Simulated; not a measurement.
No40+, 62 electrons, occupied as [Kr] 4d10 4f14 5s2. All-electron calculation, Dirac Kohn-Sham, relativistic LDA (MacDonald-Vosko exchange, VWN5 correlation), spin-unpolarised, spherical densities, finite nucleus; Fermi nuclear charge, rms radius 5.9 fm (estimated from 0.836 A^(1/3) + 0.57 fm). Program: a radial shooting solver on a logarithmic mesh with Libxc functionals.

X-ray form factor f0, the Fourier transform of the density (f0(0) = 62):

| sin(theta)/lambda (1/angstrom) | f0 (electrons) |
|---|---|
| 0.05 | 61.927 |
| 0.1 | 61.709 |
| 0.15 | 61.349 |
| 0.2 | 60.850 |
| 0.25 | 60.218 |
| 0.3 | 59.460 |
| 0.4 | 57.599 |
| 0.5 | 55.342 |
| 0.6 | 52.775 |
| 0.8 | 47.075 |
| 1 | 41.172 |
| 1.25 | 34.290 |
| 1.5 | 28.486 |
| 2 | 20.515 |

Run time: the run behind this took 0.11 s on one thread (processor not recorded).
